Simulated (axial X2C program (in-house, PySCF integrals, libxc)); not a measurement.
# Low determinants of FlCl at the PBE0 level, spin-free

Calculated with an in-house relativistic program for diatomic molecules. Spin-free means the one-electron spin-free X2C Hamiltonian. Basis: Fl dyall-cv3z [14s16p11d8f1g], Cl dyall-av3z [9s8p3d2f] (cores contracted in-house); Gaussian nuclei, density fitting, unrestricted open shells. Masses: Fl 289 u (mass number), Cl 34.969 u.

Search at 2.695 Å (vertical energies from the lowest determinant):

```
ΔE (eV)             state  electrons beyond evenly filled partner blocks  electrons in σ, π, δ, φ
   0.00  M_S = 1/2, Λ = 1                                            π+α               46 53 24 8
   1.58  M_S = 1/2, Λ = 0                                             σα               47 52 24 8
   3.94  M_S = 3/2, Λ = 1                          2 × π+α, π+β, 2 × π-α               46 53 24 8
   4.03  M_S = 3/2, Λ = 0                                   σα, π+α, π-α               45 54 24 8
   4.12  M_S = 1/2, Λ = 0                                   σβ, π+α, π-α               45 54 24 8
   4.62  M_S = 1/2, Λ = 1                          π+α, 2 × π+β, 2 × π-α               46 53 24 8
   4.62  M_S = 1/2, Λ = 3                          2 × π+α, 2 × π+β, π-α               46 53 24 8
```

Lowest determinant, M_S = 1/2, Λ = 1 (beyond evenly filled blocks: π+α): Re = 2.583 Å, ωe = 289.3 cm⁻¹.

The determinant in row 2 of the search, M_S = 1/2, Λ = 0 (beyond evenly filled blocks: σα), was followed along the bond at PBE0; measured from the minimum of the lowest determinant it gives:

Te = 1.597 eV (12878 cm⁻¹), Re = 2.802 Å, ωe = 211.0 cm⁻¹.

(1) Compare the bond of the determinant in row 2 with that of the lowest one.

The search compares states at one distance, so a state with another bond length can lie lower; it is not exhaustive and yields mostly the lowest determinant of each block pattern, so other components and higher states of one pattern are missing. These are energies of single determinants, not of spin-adapted states; PBE0 term energies can be off by some tenths of an eV, and the functional has no current term. Spin–orbit coupling is large for these atoms, so the spin-free order is a model.

## Answers

(1) At PBE0 its Re is 0.219 Å longer and its force constant, which goes as ωe², is 0.53 times that of the lowest determinant. T0 ≈ Te + Δωe/2 = 12878 + (-39) = 12839 cm⁻¹.

Timing: 3 timed runs behind this (inputs of 2 atoms) needed 9.9 to 63 s of wall time each, on one thread of Intel Xeon at 2.3 GHz. The hosts were shared, so the times are rough.
